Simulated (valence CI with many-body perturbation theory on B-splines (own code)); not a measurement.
Values are calculated unless marked as measured or tabulated.
# Energy levels of Ts103+

Level of theory: configuration interaction combined with many-body perturbation theory (CI+MBPT): four valence electrons over a frozen Dirac-Fock core [Ne], a basis of 11 s, 11 p, 9 d, 7 f, 5 g, 2 h, 1 i functions for each j, with the one-electron correlation potential Σ1 (screened to all orders), the two-electron term Σ2, the three-electron term Σ3, Breit, model QED; selected single and double excitations, second order for the rest (own B-spline code, finite nucleus).

No measured spectrum was set against this ion. As an estimate, large intervals hold to a few tenths of a per cent, small ones and those within an open d or f shell to about a per cent. The start configuration was taken from a lighter ion of the sequence.

Levels 1 to 45 of 79, with energies above the lowest level, (3s^2 3p1/2^2) J=0. "Leading %" is the weight of the configuration and term that name the level; weights of strongly mixed levels are sums over their largest components and can fall short. In the jj column 3d3/2^4 stands for four electrons in 3d with j = 3/2.

| No. | Configuration | Term | J | E (× 10³ cm⁻¹) | Leading % | g | Leading jj | Second component |
| --- | --- | --- | --- | --- | --- | --- | --- | --- |
| 1 | 3s²3p² | ³P | 0 | 0.00 | 67 |  | 3s^2 3p1/2^2 (100 %) | 33 % 3s²3p² ¹S |
| 2 | 3s²3p² | ³P | 1 | 31185 | 100 | 1.468 | 3s^2 3p1/2 3p3/2 (100 %) |  |
| 3 | 3s²3p² | ¹D | 2 | 31286 | 66 | 1.125 | 3s^2 3p1/2 3p3/2 (100 %) | 34 % 3s²3p² ³P |
| 4 | 3s3p³ | ³P° | 2 | 33851 | 49 | 1.455 | 3s 3p1/2^2 3p3/2 (98 %) | 23 % 3s3p³ ⁵S° |
| 5 | 3s3p³ | ¹P° | 1 | 34186 | 25 | 1.052 | 3s 3p1/2^2 3p3/2 (78 %) | 22 % 3s3p³ ³D° |
| 6 | 3s²3p3d | ³F° | 2 | 34356 | 74 | 0.731 | 3s^2 3p1/2 3d3/2 (99 %) | 20 % 3s²3p3d ¹D° |
| 7 | 3s²3p3d | ³D° | 1 | 35143 | 39 | 0.874 | 3s^2 3p1/2 3d3/2 (78 %) | 26 % 3s²3p3d ¹P° |
| 8 | 3s3p²3d | ³D | 1 | 37110 | 49 | 0.458 | 3s 3p1/2^2 3d3/2 (100 %) | 32 % 3s3p²3d ⁵F |
| 9 | 3s3p²3d | ³D | 2 | 37232 | 30 | 1.066 | 3s 3p1/2^2 3d3/2 (100 %) | 16 % 3s3p²3d ³F |
| 10 | 3s²3p3d | ³P° | 2 | 40025 | 48 | 1.258 | 3s^2 3p1/2 3d5/2 (100 %) | 35 % 3s²3p3d ³D° |
| 11 | 3s²3p3d | ³F° | 3 | 40070 | 46 | 1.073 | 3s^2 3p1/2 3d5/2 (100 %) | 32 % 3s²3p3d ¹F° |
| 12 | 3s3p²3d | ³D | 3 | 42700 | 40 | 1.299 | 3s 3p1/2^2 3d5/2 (100 %) | 16 % 3s3p²3d ⁵D |
| 13 | 3s3p²3d | ³D | 2 | 42937 | 27 | 1.028 | 3s 3p1/2^2 3d5/2 (100 %) | 23 % 3s3p²3d ³F |
| 14 | 3s²3p² | ³P | 2 | 62652 | 66 | 1.294 | 3s^2 3p3/2^2 (99 %) | 33 % 3s²3p² ¹D |
| 15 | 3s²3p² | ¹S | 0 | 62947 | 66 |  | 3s^2 3p3/2^2 (99 %) | 33 % 3s²3p² ³P |
| 16 | 3s3p³ | ³D° | 2 | 64867 | 50 | 1.497 | 3s 3p1/2 3p3/2^2 (96 %) | 45 % 3s3p³ ⁵S° |
| 17 | 3s3p³ | ³D° | 3 | 65150 | 97 | 1.283 | 3s 3p1/2 3p3/2^2 (97 %) |  |
| 18 | 3s3p³ | ³P° | 0 | 65279 | 83 |  | 3s 3p1/2 3p3/2^2 (83 %) | 16 % 3s²3p3d ³P° |
| 19 | 3s3p³ | ¹D° | 2 | 65480 | 54 | 1.088 | 3s 3p1/2 3p3/2^2 (69 %) | 15 % 3s²3p3d ³D° |
| 20 | 3s3p³ | ³P° | 1 | 65522 | 26 | 1.234 | 3s 3p1/2 3p3/2^2 (77 %) | 21 % 3s3p³ ³S° |
| 21 | 3s3p³ | ³P° | 1 | 65707 | 35 | 1.292 | 3s 3p1/2 3p3/2^2 (99 %) | 26 % 3s3p³ ³S° |
| 22 | 3s²3p3d | ³F° | 3 | 66150 | 50 | 1.039 | 3s^2 3p3/2 3d3/2 (96 %) | 38 % 3s²3p3d ¹F° |
| 23 | 3s²3p3d | ³D° | 2 | 66300 | 35 | 1.028 | 3s^2 3p3/2 3d3/2 (65 %) | 23 % 3s3p³ ¹D° |
| 24 | 3s²3p3d | ³P° | 1 | 66304 | 41 | 1.092 | 3s^2 3p3/2 3d3/2 (76 %) | 30 % 3s²3p3d ³D° |
| 25 | 3s²3p3d | ³P° | 0 | 66317 | 83 |  | 3s^2 3p3/2 3d3/2 (83 %) | 17 % 3s3p³ ³P° |
| 26 | 3s3p²3d | ⁵F | 2 | 67868 | 34 | 1.078 | 3s 3p1/2 3p3/2 3d3/2 (84 %) | 15 % 3s3p²3d ³F |
| 27 | 3s3p²3d | ⁵D | 0 | 67951 | 76 |  | 3s 3p1/2 3p3/2 3d3/2 (96 %) | 14 % 3s3p²3d ³P |
| 28 | 3s3p²3d | ⁵D | 1 | 67980 | 47 | 1.055 | 3s 3p1/2 3p3/2 3d3/2 (100 %) | 24 % 3s3p²3d ⁵F |
| 29 | 3s3p²3d | ⁵F | 3 | 68060 | 38 | 1.077 | 3s 3p1/2 3p3/2 3d3/2 (100 %) | 36 % 3s3p²3d ³F |
| 30 | 3p⁴ | ³P | 2 | 68261 | 36 | 1.223 | 3p1/2^2 3p3/2^2 (55 %) | 18 % 3p⁴ ¹D |
| 31 | 3s3p²3d | ³G | 4 | 68311 | 34 | 1.098 | 3s 3p1/2 3p3/2 3d3/2 (100 %) | 24 % 3s3p²3d ¹G |
| 32 | 3p⁴ | ¹S | 0 | 68493 | 43 |  | 3p1/2^2 3p3/2^2 (64 %) | 22 % 3p⁴ ³P |
| 33 | 3s3p²3d | ³F | 2 | 68516 | 53 | 0.889 | 3s 3p1/2 3p3/2 3d3/2 (87 %) | 9 % 3s3p²3d ³P |
| 34 | 3s3p²3d | ³G | 3 | 68647 | 30 | 0.994 | 3s 3p1/2 3p3/2 3d3/2 (100 %) | 22 % 3s3p²3d ¹F |
| 35 | 3s3p²3d | ³D | 1 | 68742 | 37 | 0.828 | 3s 3p1/2 3p3/2 3d3/2 (100 %) | 15 % 3s3p²3d ⁵F |
| 36 | 3s3p²3d | ³D | 3 | 68770 | 28 | 1.131 | 3s 3p1/2 3p3/2 3d3/2 (100 %) | 23 % 3s3p²3d ³F |
| 37 | 3s3p²3d | ³P | 1 | 68792 | 29 | 1.504 | 3s 3p1/2 3p3/2 3d3/2 (100 %) | 28 % 3s3p²3d ⁵P |
| 38 | 3s3p²3d | ³D | 2 | 68854 | 27 | 1.241 | 3s 3p1/2 3p3/2 3d3/2 (85 %) | 13 % 3s3p²3d ⁵P |
| 39 | 3s3p²3d | ³F | 2 | 69193 | 19 | 0.985 | 3s 3p1/2 3p3/2 3d3/2 (61 %) | 17 % 3s²3d² ³F |
| 40 | 3s3p²3d | ³D | 1 | 69245 | 33 | 0.997 | 3s 3p1/2 3p3/2 3d3/2 (100 %) | 29 % 3s3p²3d ¹P |
| 41 | 3s3p²3d | ³P | 0 | 69309 | 34 |  | 3s 3p1/2 3p3/2 3d3/2 (41 %) | 19 % 3s²3d² ³P |
| 42 | 3s²3d² | ³F | 2 | 69844 | 42 | 0.840 | 3s^2 3d3/2^2 (61 %) | 16 % 3s²3d² ¹D |
| 43 | 3s²3d² | ³P | 0 | 70229 | 41 |  | 3s^2 3d3/2^2 (66 %) | 25 % 3s²3d² ¹S |
| 44 | 3s3p3d² | ⁵G° | 2 | 71114 | 23 | 0.788 | 3s 3p1/2 3d3/2^2 (56 %) | 11 % 3p³3d ³D° |
| 45 | 3s²3p3d | ³F° | 4 | 71168 | 99 | 1.214 | 3s^2 3p3/2 3d5/2 (99 %) |  |

The ionisation energy to 3s²3p ²P°1/2 of the next ion comes out as 21952 eV. All 79 levels together are meant to be complete up to 76703 × 10³ cm⁻¹.

The run behind this took 3.1 min (wall time) on one thread of Arm Neoverse V2. The host was shared, so the time is rough.
